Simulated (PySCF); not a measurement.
Si(OH)3(SiH3) (H₆O₃Si₂), SMILES [SiH3][Si](O)(O)O. Atoms are numbered in the order given.

```xyz
11

O      0.5320    -1.4542    -1.0366
Si     0.0000     0.0000    -0.4505
O     -1.5254     0.2663    -1.0366
O      0.9934     1.1879    -1.0366
Si     0.0000     0.0000     1.8941
H      1.4549    -1.6847    -0.8781
H     -2.1865    -0.4176    -0.8781
H      0.7316     2.1023    -0.8781
H      1.3513    -0.3542     2.4341
H     -0.9824    -0.9931     2.4341
H     -0.3689     1.3474     2.4341
```

The structure is a stationary point at r2SCAN-D4/def2-SVP. The values are those of a single conformer.

Level of theory: PBE/def2-TZVP in PySCF.

ESP charges are fitted to the potential on shells at 1.4 to 2.0 van der Waals radii. Atomic charges (e):

```json
[
 {"atom": "O1", "Mulliken": "-0.46", "IAO": "-0.78", "meta-Löwdin": "-0.73", "Löwdin": "-0.08", "ESP fit": "-0.64"},
 {"atom": "Si2", "Mulliken": "0.61", "IAO": "1.36", "meta-Löwdin": "1.25", "Löwdin": "-0.29", "ESP fit": "0.84"},
 {"atom": "O3", "Mulliken": "-0.46", "IAO": "-0.78", "meta-Löwdin": "-0.73", "Löwdin": "-0.08", "ESP fit": "-0.64"},
 {"atom": "O4", "Mulliken": "-0.46", "IAO": "-0.78", "meta-Löwdin": "-0.73", "Löwdin": "-0.08", "ESP fit": "-0.64"},
 {"atom": "Si5", "Mulliken": "-0.10", "IAO": "0.13", "meta-Löwdin": "0.06", "Löwdin": "0.09", "ESP fit": "-0.35"},
 {"atom": "H6", "Mulliken": "0.31", "IAO": "0.37", "meta-Löwdin": "0.36", "Löwdin": "0.18", "ESP fit": "0.43"},
 {"atom": "H7", "Mulliken": "0.31", "IAO": "0.37", "meta-Löwdin": "0.36", "Löwdin": "0.18", "ESP fit": "0.43"},
 {"atom": "H8", "Mulliken": "0.31", "IAO": "0.37", "meta-Löwdin": "0.36", "Löwdin": "0.18", "ESP fit": "0.43"},
 {"atom": "H9", "Mulliken": "-0.02", "IAO": "-0.09", "meta-Löwdin": "-0.06", "Löwdin": "-0.03", "ESP fit": "0.05"},
 {"atom": "H10", "Mulliken": "-0.02", "IAO": "-0.09", "meta-Löwdin": "-0.06", "Löwdin": "-0.03", "ESP fit": "0.05"},
 {"atom": "H11", "Mulliken": "-0.02", "IAO": "-0.09", "meta-Löwdin": "-0.06", "Löwdin": "-0.03", "ESP fit": "0.05"}
]
```

Computed Mayer and Wiberg (Löwdin basis) orders of the bonds:
```
bond     Mayer  Wiberg
-------  -----  ------
O1–Si2    1.23    1.68
Si2–O3    1.23    1.68
Si2–O4    1.23    1.68
Si2–Si5   0.88    1.06
O1–H6     0.88    1.01
O3–H7     0.88    1.01
O4–H8     0.88    1.01
Si5–H9    0.93    0.96
Si5–H10   0.93    0.96
Si5–H11   0.93    0.96
```
